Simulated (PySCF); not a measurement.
H$_{6}$Ga$_{2}$, singlet, at the geometry of the source list; B3LYP/6-31G* (PySCF).

PySCF was given this input:
```python
from pyscf import gto, scf, dft

mol = gto.Mole()
mol.atom = '''
    Ga    1.319300   -0.000000    0.000000
    Ga   -1.319300   -0.000000    0.000000
    H     0.000000    1.257000   -0.000000
    H     2.049800    0.000000    1.366900
    H     2.049800    0.000000   -1.366900
    H     0.000000   -1.257000   -0.000000
    H    -2.049800    0.000000    1.366900
    H    -2.049800    0.000000   -1.366900
'''
mol.basis = '6-31g*'
mol.charge = 0
mol.spin = 0
mol.verbose = 4
mol.build()

mf = dft.RKS(mol)
mf.xc = 'b3lyp'
mf.grids.atom_grid = (99, 590)
mf.grids.prune = None
mf.kernel()
```

It wrote (shortened):

```
PySCF version 2.14.0

[INPUT] verbose = 4
[INPUT] num. atoms = 8
[INPUT] num. electrons = 68
[INPUT] charge = 0
[INPUT] spin (= nelec alpha-beta = 2S) = 0
[INPUT] symmetry False subgroup None
[INPUT] Mole.unit = angstrom
[INPUT] Symbol           X                Y                Z      unit          X                Y                Z       unit  Magmom
[INPUT]  1 Ga     1.319300000000   0.000000000000   0.000000000000 AA    2.493115676139   0.000000000000   0.000000000000 Bohr   0.0
[INPUT]  2 Ga    -1.319300000000   0.000000000000   0.000000000000 AA   -2.493115676139   0.000000000000   0.000000000000 Bohr   0.0
[INPUT]  3 H      0.000000000000   1.257000000000   0.000000000000 AA    0.000000000000   2.375385738578   0.000000000000 Bohr   0.0
[INPUT]  4 H      2.049800000000   0.000000000000   1.366900000000 AA    3.873560610133   0.000000000000   2.583066639668 Bohr   0.0
[INPUT]  5 H      2.049800000000   0.000000000000  -1.366900000000 AA    3.873560610133   0.000000000000  -2.583066639668 Bohr   0.0
[INPUT]  6 H      0.000000000000  -1.257000000000   0.000000000000 AA    0.000000000000  -2.375385738578   0.000000000000 Bohr   0.0
[INPUT]  7 H     -2.049800000000   0.000000000000   1.366900000000 AA   -3.873560610133   0.000000000000   2.583066639668 Bohr   0.0
[INPUT]  8 H     -2.049800000000   0.000000000000  -1.366900000000 AA   -3.873560610133   0.000000000000  -2.583066639668 Bohr   0.0

nuclear repulsion = 291.726939696849
number of shells = 36
number of NR pGTOs = 214
number of NR cGTOs = 76
basis = 6-31g*
ecp = {}

******** <class 'pyscf.dft.rks.RKS'> ********
method = RKS
initial guess = minao
damping factor = 0
level_shift factor = 0
DIIS = <class 'pyscf.scf.diis.CDIIS'>
diis_start_cycle = 1
diis_space = 8
diis_damp = 0
SCF conv_tol = 1e-09
SCF conv_tol_grad = None
SCF max_cycles = 50
direct_scf = True
direct_scf_tol = 1e-13
XC library pyscf.dft.libxc version 7.1.2
    S. Lehtola, C. Steigemann, M. J. T. Oliveira, and M. A. L. Marques,  SoftwareX 7, 1–5 (2018)
XC functionals = b3lyp
    P. J. Stephens, F. J. Devlin, C. F. Chabalowski, and M. J. Frisch,  J. Phys. Chem. 98, 11623 (1994)
radial grids:
    Treutler-Ahlrichs [JCP 102, 346 (1995); DOI:10.1063/1.469408] (M4) radial grids

becke partition: Becke, JCP 88, 2547 (1988); DOI:10.1063/1.454033
pruning grids: None
grids dens level: 3
symmetrized grids: False
atomic radii adjust function: <function treutler_atomic_radii_adjust>
User specified grid scheme (99, 590)
small_rho_cutoff = 0
Set gradient conv threshold to 3.16228e-05
Initial guess from minao.
tot grids = 467280
init E= -3851.64881402152
  HOMO = -0.319614010565236  LUMO = -0.0694549289017372  gap/eV = 6.80718
cycle= 1 E= -3852.76962734136  delta_E= -1.12  |g|= 0.692  |ddm|= 2.44
  HOMO = -0.316540805903959  LUMO = -0.0721930824391435  gap/eV = 6.64904
cycle= 2 E= -3852.73984028301  delta_E= 0.0298  |g|= 0.911  |ddm|= 0.739
  HOMO = -0.308499009132221  LUMO = -0.0545096690225728  gap/eV = 6.91140
cycle= 3 E= -3852.81672316379  delta_E= -0.0769  |g|= 0.00996  |ddm|= 0.417
  HOMO = -0.310817758713271  LUMO = -0.0535908558558686  gap/eV = 6.99950
cycle= 4 E= -3852.81676718452  delta_E= -4.4e-05  |g|= 0.00418  |ddm|= 0.0306
  HOMO = -0.310862581327195  LUMO = -0.0542227632588652  gap/eV = 6.98353
cycle= 5 E= -3852.81677461393  delta_E= -7.43e-06  |g|= 0.000619  |ddm|= 0.00851
  HOMO = -0.310772403153182  LUMO = -0.0541403401386544  gap/eV = 6.98331
cycle= 6 E= -3852.81677479075  delta_E= -1.77e-07  |g|= 5.27e-05  |ddm|= 0.00106
  HOMO = -0.310757958137544  LUMO = -0.0541290673383767  gap/eV = 6.98323
cycle= 7 E= -3852.81677479142  delta_E= -6.74e-10  |g|= 9.89e-06  |ddm|= 0.000114
  HOMO = -0.310761191596838  LUMO = -0.0541310321956492  gap/eV = 6.98326
Extra cycle  E= -3852.81677479142  delta_E= 6.37e-12  |g|= 1.35e-05  |ddm|= 2.55e-05
converged SCF energy = -3852.81677479142
```
